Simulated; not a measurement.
The numbers below are computed, except where a source is named.
These are the eigenvalues of the occupied orbitals of an atom or ion with whole-number occupations (hartree). Level of theory: Dirac Kohn-Sham, exchange-only B88, spin-unpolarised, spherical densities, finite nucleus; Fermi nuclear charge, rms radius of each element as measured or else 0.836 A^(1/3) + 0.57 fm (a radial shooting solver on a logarithmic mesh with Libxc functionals).

orbital  eigenvalue
1s1/2     -3758.122
2s1/2     -721.2317
2p1/2     -696.2779
2p3/2     -589.3037
3s1/2     -208.9741
3p1/2     -197.5938
3p3/2     -173.1722
3d3/2     -154.6761
3d5/2     -149.5781
4s1/2     -79.29853
4p1/2     -74.22368
4p3/2     -67.49020
4d3/2     -59.28329
4d5/2     -57.96314
4f5/2     -47.47535
4f7/2     -47.11434

Which element is it, and in what charge state? The configuration may be excited. Open shells, if any, are shared by 2j + 1.

Answer. Z = 87, francium, charge +33: Fr33+ in [Kr] 4d10 4f8. The list shows which subshells hold electrons but not how many an open one holds; the 1s level, -3758.1 hartree, gives Z - s = 86.7 by -(Z - s)^2/2, which with screening and relativity narrows Z to a few neighbours, and the depths of the outer levels then fix element, charge and occupations together.

Cost: the calculation behind this took 5.3 s on one thread (processor not recorded).
